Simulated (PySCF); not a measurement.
Compound: Ge2H8Si.
SMILES with atom numbers: `[SiH3:1][GeH2:2][GeH3:3]` (hydrogens: H4, H5, H6 on Si1; H7, H8 on Ge2; H9, H10, H11 on Ge3)

The closed-shell ground state was solved at several levels (PySCF, density fitting, gas phase). Geometry: PBE0-D3(BJ)/def2-SVP; no solvent, vibrations or thermal averaging. The calculation is non-relativistic and has no spin–orbit coupling, an omission that weighs most on germanium.

```tsv
level	basis functions	HOMO (eV)	LUMO (eV)	gap (eV)	dipole (D)
PBE0/pcSseg-1	146	-8.00	-0.07	7.93	0.07
PBE0/pcSseg-2	281	-7.88	-0.21	7.67	0.07
```

**Question.** Estimate the row for B3LYP/def2-SVPD, a basis of 164 functions; the other rows only guide the guess.

**Answer.** HOMO -7.67 eV, LUMO -0.48 eV, gap 7.19 eV, dipole 0.09 D.

**Question.** Over all these levels, which gives the widest orbital gap and which the narrowest?

**Answer.** PBE0/pcSseg-1 (global hybrid, 25 % exact exchange) has the widest, 7.93 eV, and B3LYP/def2-SVPD (global hybrid, 20 % exact exchange) the narrowest, 7.19 eV. Functional and basis both differ between the two, so the spread mixes both effects.

**Question.** How far do the dipole and the HOMO energy spread over the levels?

**Answer.** The dipole runs from 0.07 to 0.09 D (mean 0.08 D) and the HOMO from -8.00 to -7.67 eV.

Wall time of the runs with 11 atoms in the input: PBE0/pcSseg-1 NMR shielding, 16 s; TDDFT B3LYP/def2-SVPD, 21 s; PBE0/pcSseg-2 NMR shielding, 42 s. They ran on one thread (processor not recorded). Each time covers all that its run computed.
